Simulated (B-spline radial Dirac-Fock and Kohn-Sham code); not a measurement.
The computed values come from a B-spline atomic structure program: relaxed Dirac-Fock hole states (ΔSCF) with Breit and QED corrections and a finite nucleus. Free atoms and ions in their tabulated ground configurations, energies from the vacuum level.

Question: Order these levels by binding energy, lowest first.
A. Cm⁴⁺ 6s
B. Zn⁵⁺ 3d
C. I⁺ 4d3/2
D. Xe⁶⁺ 5s
E. At⁴⁺ 6p
F. Hf⁴⁺ 4f7/2

Answer: E (46.79 eV), F (64.81 eV), C (69.01 eV), D (89.61 eV), A (104.3 eV), B (109.8 eV).
